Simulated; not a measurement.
Polarisabilities and homonuclear dispersion coefficients (atomic units). Code: a radial shooting solver on a logarithmic mesh with Libxc functionals. Model: scalar-relativistic Kohn-Sham, exchange-only LDA, spin-polarised, spherical densities, finite nucleus; open shells are filled with parallel spins first; Fermi nuclear charge, rms radius of each element as measured or else 0.836 A^(1/3) + 0.57 fm. Response by self-consistent Sternheimer equations with the Hartree and adiabatic exchange-only LDA kernel, the relativistic mass of each level held fixed and spin-orbit coupling left out. For heavy and open-shell atoms this level of theory can miss by tens of per cent. "Uncoupled" leaves out the induced potential. Quadrupole and octupole values are given only where no p, d or f shell is open.

[
 {"species": "K", "configuration": "[Ar] 4s1", "alpha1 (bohr^3)": "292.5", "alpha1, uncoupled": "355.1", "alpha2 (bohr^5)": "7327", "alpha3 (bohr^7)": "274000", "C6": "3930", "C8": "575100", "recommended alpha1": "289.7 +/- 0.3"},
 {"species": "Ca+", "configuration": "[Ar] 4s1", "alpha1 (bohr^3)": "72.10", "alpha1, uncoupled": "91.77", "alpha2 (bohr^5)": "1253", "alpha3 (bohr^7)": "10750", "C6": "506.5", "C8": "35050", "recommended alpha1": "-"},
 {"species": "Sc2+", "configuration": "[Ar] 3d1", "alpha1 (bohr^3)": "5.657", "alpha1, uncoupled": "7.250", "alpha2 (bohr^5)": "-", "alpha3 (bohr^7)": "-", "C6": "16.33", "C8": "-", "recommended alpha1": "-"},
 {"species": "Ti3+", "configuration": "[Ar] 3d1", "alpha1 (bohr^3)": "2.401", "alpha1, uncoupled": "3.414", "alpha2 (bohr^5)": "-", "alpha3 (bohr^7)": "-", "C6": "6.236", "C8": "-", "recommended alpha1": "-"},
 {"species": "V4+", "configuration": "[Ar] 3d1", "alpha1 (bohr^3)": "1.468", "alpha1, uncoupled": "2.165", "alpha2 (bohr^5)": "-", "alpha3 (bohr^7)": "-", "C6": "3.200", "C8": "-", "recommended alpha1": "-"},
 {"species": "Cr5+", "configuration": "[Ar] 3d1", "alpha1 (bohr^3)": "1.013", "alpha1, uncoupled": "1.518", "alpha2 (bohr^5)": "-", "alpha3 (bohr^7)": "-", "C6": "1.854", "C8": "-", "recommended alpha1": "-"},
 {"species": "Mn6+", "configuration": "[Ar] 3d1", "alpha1 (bohr^3)": "0.7429", "alpha1, uncoupled": "1.122", "alpha2 (bohr^5)": "-", "alpha3 (bohr^7)": "-", "C6": "1.155", "C8": "-", "recommended alpha1": "-"},
 {"species": "Fe7+", "configuration": "[Ar] 3d1", "alpha1 (bohr^3)": "0.5660", "alpha1, uncoupled": "0.8583", "alpha2 (bohr^5)": "-", "alpha3 (bohr^7)": "-", "C6": "0.7563", "C8": "-", "recommended alpha1": "-"},
 {"species": "Co8+", "configuration": "[Ar] 3d1", "alpha1 (bohr^3)": "0.4433", "alpha1, uncoupled": "0.6736", "alpha2 (bohr^5)": "-", "alpha3 (bohr^7)": "-", "C6": "0.5144", "C8": "-", "recommended alpha1": "-"}
]

Recommended values: Schwerdtfeger and Nagle, table of static dipole polarisabilities (2023 update), measured or computed.

Timing: 9 timed runs behind this needed 0.82 to 5.2 s of wall time each (median 0.95 s), on one thread (processor not recorded).
